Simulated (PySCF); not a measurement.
Functional benchmark on one molecule

Molecule: `InChI=1S/CBr3F/c2-1(3,4)5`.

Bonds (- single, = double, # triple, : aromatic): F1-C2 1.325 Å, C2-Br3 1.935 Å, C2-Br4 1.935 Å, C2-Br5 1.935 Å.

Geometry PBE0-D3(BJ)/def2-SVP throughout; GIAO in PySCF 2.14, gas phase, one conformer, non-relativistic; equivalent atoms averaged; basis pcSseg-2.

Reference values (measured; G. Saielli, R. Bini, A. Bagno, Computational 19F NMR. 2. Organic compounds, RSC Adv. 2014, ESI (exp. from Berger-Braun-Kalinowski 1994 and Everett 1995)): δ(F1) = 6.9 ppm vs CFCl3. Computed shifts are taken against CFCl3, calculated as an isolated molecule at each level.

**Question.** How do the functionals HF, LDA, PBE, BLYP, BP86, OPBE, KT2, KT3, B97-D, B3LYP, PBE0, mPW1PW91, WP04, B97-2, BHandHLYP, CAM-B3LYP, wB97X-D, LC-wPBE perform against the reference? Times are CPU seconds on shared hosts with different chips, so compare them loosely; the GGAs took longer than the global hybrids here, which isn't the general rule, and the cause wasn't traced.

**Answer.** 
```
functional                    kind    F1  abs. error F  core-s
        HF            Hartree–Fock   2.3           4.6      31
       LDA                     LDA  22.7          15.8      42
       PBE                     GGA  21.3          14.4      46
      BLYP                     GGA  22.4          15.5      49
      BP86                     GGA  22.1          15.2      47
      OPBE                     GGA  18.0          11.1      46
       KT2                     GGA  24.1          17.2      49
       KT3                     GGA  20.8          13.9      49
     B97-D                     GGA  22.1          15.2      47
     B3LYP           global hybrid  17.1          10.2      41
      PBE0           global hybrid  15.0           8.1      39
  mPW1PW91           global hybrid  15.0           8.1      38
      WP04           global hybrid  13.2           6.3      42
     B97-2           global hybrid  15.4           8.5      43
 BHandHLYP           global hybrid  10.5           3.6      43
 CAM-B3LYP  range-separated hybrid  10.8           3.9      60
   wB97X-D  range-separated hybrid   8.0           1.1      66
   LC-wPBE  range-separated hybrid   3.5           3.4      73
```

For 19F the closest is wB97X-D (1.1 ppm) and the furthest KT2 (17.2 ppm). One molecule is a small sample, and vibrational and solvent effects are absent from the calculation.

Relativistic effects, spin–orbit coupling among them, are left out; they matter for Br and for the light atoms bonded to it.

Hardware for the timed runs behind this: one thread of Arm Neoverse V1 or Intel Xeon Platinum 8375C. The machines were shared with other jobs.
